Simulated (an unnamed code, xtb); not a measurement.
One start relaxed at several levels (xtb for GFN2-xTB, else the unnamed code in def2-TZVP; the unnamed code runs restricted): B(Me)3 (intended: SMILES CB(C)C), flat 2D drawing taken as the geometry.

```xyz
13

B     -0.0001     0.0001     0.0000
C     -0.8215     1.1414    -0.7162
H     -1.3882     1.9288    -1.2103
H      0.0469     1.3799    -1.3320
H     -1.6872     0.9037    -0.1024
C     -0.6773    -0.8693     1.1295
H     -1.1453    -1.4702     1.9101
H      0.2466    -1.4321     1.2500
H     -1.6001    -0.3071     1.0089
C      1.4984    -0.2718    -0.4133
H      2.5310    -0.4591    -0.6982
H      1.5559    -1.0739     0.3229
H      1.4409     0.5295    -1.1488
```
Charge 0, spin multiplicity 1.

Saddle points are followed down their imaginary modes. Bonds are judged by distance (1.2 times the sum of covalent radii, 1.32 for bridging hydrogen, 1.5 where pieces are held stiffly; atoms across a flat four-ring of two O, N, S or halogen bridges, and doubly bridged s-block atoms, are not joined).

| level | first stationary point | lowering from it (kcal/mol) | final structure | point group | B–C bonds (Å) | C–H bonds (Å) | lowest mode (cm⁻¹) | rough cost (core-s, shared machine) |
|---|---|---|---|---|---|---|---|---|
| GFN2-xTB | probably a shallow saddle point (45i cm⁻¹; another run reaches a lower structure with the same bonds) | 0.1 | same bonds | C1 | 1.578 | 1.087 to 1.090 | 30 | - |
| PBE | minimum | 0.0 | same bonds | C1 | 1.575 | 1.099 to 1.108 | 33 | 300 |
| PBE0 | minimum | 0.0 | same bonds | C1 | 1.569 to 1.570 | 1.092 to 1.101 | 33 | 400 |

GFN2-xTB: At the first point: The run left the plane of its flat start without a push: numerical noise or an electronic solution of lower symmetry broke it.
PBE, PBE0: The run left the plane of its flat start without a push: numerical noise or an electronic solution of lower symmetry broke it.
